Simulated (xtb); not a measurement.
xtb input (GFN1-xTB):

```bash
xtb mol.xyz --gfn 1 --sp --chrg 0 --uhf 0
```
mol.xyz:
```
4

Au    -0.00000000    -0.00000000    -0.02298669
Cl     0.00000000     0.00000000     2.22759416
O     -0.00000000    -0.00000000    -3.05909148
C     -0.00000000    -0.00000000    -1.93007001
```

End of the output:

```
         :::::::::::::::::::::::::::::::::::::::::::::::::::::
         ::                     SUMMARY                     ::
         :::::::::::::::::::::::::::::::::::::::::::::::::::::
         :: total energy             -14.988607278865 Eh    ::
         :: gradient norm              0.034495260796 Eh/a0 ::
         :: HOMO-LUMO gap              2.832943866970 eV    ::
         ::.................................................::
         :: SCC energy               -15.076857121845 Eh    ::
         :: -> electrostatic           0.059540056021 Eh    ::
         :: repulsion energy           0.089512839362 Eh    ::
         :: dispersion energy         -0.001262996382 Eh    ::
         :: halogen bond corr.         0.000000000000 Eh    ::
         :: add. restraining           0.000000000000 Eh    ::
         :: total charge              -0.000000000000 e     ::
         :::::::::::::::::::::::::::::::::::::::::::::::::::::

           -------------------------------------------------
          |                Property Printout                |
           -------------------------------------------------

    * Orbital Energies and Occupations

         #    Occupation            Energy/Eh            Energy/eV
      -------------------------------------------------------------
         1        2.0000           -0.8934324             -24.3115
         2        2.0000           -0.8814273             -23.9849
         3        2.0000           -0.7173267             -19.5195
         4        2.0000           -0.6844474             -18.6248
         5        2.0000           -0.6844474             -18.6248
         6        2.0000           -0.5799130             -15.7802
         7        2.0000           -0.4925968             -13.4042
         8        2.0000           -0.4904911             -13.3469
         9        2.0000           -0.4904911             -13.3469
        10        2.0000           -0.4687335             -12.7549
        11        2.0000           -0.4687335             -12.7549
        12        2.0000           -0.4547383             -12.3741
        13        2.0000           -0.4547383             -12.3741
        14        2.0000           -0.4389990             -11.9458 (HOMO)
        15                         -0.3348902              -9.1128 (LUMO)
Note: The following floating-point exceptions are signalling: IEEE_DENORMAL
normal termination of xtb
        16                         -0.3348902              -9.1128
        17                         -0.2005198              -5.4564
        18                         -0.2005198              -5.4564
        19                         -0.1634210              -4.4469
        20                         -0.0183516              -0.4994
        21                         -0.0183516              -0.4994
        22                         -0.0047251              -0.1286
        23                         -0.0047251              -0.1286
        24                          0.0305868               0.8323
        25                          0.3112492               8.4695
        26                          0.9654638              26.2716
      -------------------------------------------------------------
                  HL-Gap            0.1041088 Eh            2.8329 eV
             Fermi-level           -0.3869446 Eh          -10.5293 eV

  Mulliken/CM5 charges         n(s)   n(p)   n(d)
     1Au    0.27089  0.38991   0.993  0.467  9.269
     2Cl   -0.32987 -0.38004   1.947  5.385 -0.003
     3O    -0.27379 -0.32375   1.722  4.552  0.000
     4C     0.33277  0.31388   1.332  2.336  0.000

Wiberg/Mayer (AO) data.
largest (>0.10) Wiberg bond orders for each atom

 ---------------------------------------------------------------------------
     #   Z sym  total        # sym  WBO       # sym  WBO       # sym  WBO
 ---------------------------------------------------------------------------
     1  79 Au   2.326 --     4 C    1.097     2 Cl   1.049     3 O    0.179
     2  17 Cl   1.142 --     1 Au   1.049
     3   8 O    2.424 --     4 C    2.223     1 Au   0.179
     4   6 C    3.392 --     3 O    2.223     1 Au   1.097
 ---------------------------------------------------------------------------

Topologies differ in total number of bonds
Writing topology from bond orders to xtbtopo.mol

 dipole moment from electron density (au)
     X       Y       Z
   0.0000  -0.0000  -1.2006  total (Debye):    3.052

           -------------------------------------------------
          | TOTAL ENERGY              -14.988607278865 Eh   |
          | GRADIENT NORM               0.034495260796 Eh/α |
          | HOMO-LUMO GAP               2.832943866970 eV   |
           -------------------------------------------------

------------------------------------------------------------------------
------------------------------------------------------------------------
 total:
 SCF:
```
